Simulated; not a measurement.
PBE against FCI for [BH3]+, multiplicity 2. Each level is taken at its own relaxed geometries (where no basis is named, cc-pVDZ; correlated levels with the program's default frozen cores; DFT functionals carry a dispersion term only where D3 is named).

The structure compared is the lowest at FCI among those that both levels reach and that pass the checks made (modes over 15 cm⁻¹, clear bonding, no singlet with degenerate open orbitals and, where defined, T1 under 0.022 for singlets or 0.03 for open shells and <S²> within 0.1 of the pure value). Its geometry at FCI:

```xyz
4

B     -0.1169    -0.1491     0.0000
H      1.0499     0.3944     0.0000
H     -0.2173     1.1341     0.0000
H     -0.7157    -1.1750     0.0000
```
Charge +1, spin multiplicity 2.

```json
[
 {"quantity": "shortest B–H bond (Å)", "HF": "1.174", "PBE": "1.194", "MP2": "1.182", "CCSD(T)": "1.188", "FCI": "1.188", "PBE − FCI": "+0.006"},
 {"quantity": "longest B–H bond (Å)", "HF": "1.277", "PBE": "1.298", "MP2": "1.280", "CCSD(T)": "1.287", "FCI": "1.287", "PBE − FCI": "+0.011"},
 {"quantity": "highest mode (cm⁻¹)", "HF": "2993", "PBE": "2801", "MP2": "2924", "CCSD(T)": "2869", "FCI": "2866", "PBE − FCI": "-64"},
 {"quantity": "harmonic zero-point energy (kcal/mol)", "HF": "13.68", "PBE": "13.03", "MP2": "13.87", "CCSD(T)": "13.54", "FCI": "13.52", "PBE − FCI": "-0.48"}
]
```

The ab initio and DFT runs are unrestricted. FCI started from a stationary point reached with frozen-core CCSD(T)/cc-pVDZ. Only some starts were tried; other isomers or loose complexes may lie lower. Modes are matched by rank, not by symmetry. 

Full CI is exact within this basis and frozen core, and small bases are far from the limit. Differences are taken before rounding.
Like structures have the same bonds, angles within 12° and torsions within 30°; open shells and d-metal species must also agree within 0.045 Å and 12 % in the top mode, and such a diatomic may not be both longer by over 0.015 Å and stiffer by over 3 % at one level, to screen out the grossest mismatches of electronic state.
FCI: Full CI is exact only within this basis and frozen core, and gives the lowest state of the symmetry of its starting determinant.
Bonds are judged by distance (1.2 times the sum of covalent radii, 1.32 for bridging hydrogen, 1.5 where pieces are held stiffly; atoms across a flat four-ring of two O, N, S or halogen bridges, and doubly bridged s-block atoms, are not joined).
